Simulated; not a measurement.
Ideal-gas functions of `I[SiH]1BC1` at 500 K and 1 bar, from a frequency run at PBE0-D4/def2-TZVP.

Molar mass 181.85 g/mol, point group C1 (symmetry number 1), electronic degeneracy 1, moments of inertia 41.569, 405.896, 411.375 u Å². Harmonic wavenumbers (cm⁻¹, unscaled): 129, 175, 294, 352, 558, 592, 632, 726, 774, 835, 870, 977, 1179, 1436, 2254, 2715, 3090, 3157.

Use S(trans) = R[1.5 ln M + 2.5 ln T − 1.1517]; rotational temperatures θ = 24.2544 K / I; S(rot) = R[ln(√π/σ · √(T³/θAθBθC)) + 1.5]; for each mode x = 1.438777 ν̃/T, S = R[x/(eˣ − 1) − ln(1 − e⁻ˣ)] and H = RT x/(eˣ − 1); 1 cm⁻¹ = 0.0119627 kJ/mol; R = 8.31446 J/(mol·K).

Q: By hand: the entropy, in J/(mol·K).

A: Translation 184.5. Rotation: θ = 0.5835, 0.0598, 0.059 K, giving 120.5. Vibration, mode by mode: 16.60, 14.11, 9.95, 8.55, 5.22, 4.82, 4.40, 3.55, 3.19, 2.78, 2.56, 2.01, 1.27, 0.69, 0.10, 0.03, 0.01, 0.01, in all 79.8. Electronic 0.0. Sum 384.8 J/(mol·K).

Q: By hand: H − E and G − E in kJ/mol, counted from the electronic energy.

A: Zero-point energy ½ × 20745 × 0.0119627 = 124.1; thermal vibration 22.2; translation, rotation and pV give 4 RT = 16.6. H − E = 162.9 kJ/mol, and G − E = 162.9 − 500 × 384.8/1000 = -29.5 kJ/mol.

Vibration gives 21 % of the entropy, 16.6 J/(mol·K) of it from the mode under 150 cm⁻¹: soft modes count most, and the harmonic formula is weakest for them. The sum counts one conformer and one mirror image; others add a mixing term.

Wall-clock times of runs on this molecule (8 atoms): PBE0-D4/def2-TZVP relaxation, 50 s; PBE0-D4/def2-TZVP vibrational analysis, 3.1 min. They ran on 2 threads of Arm Neoverse V1. The hosts were shared, so the times are rough. The program was a development build.
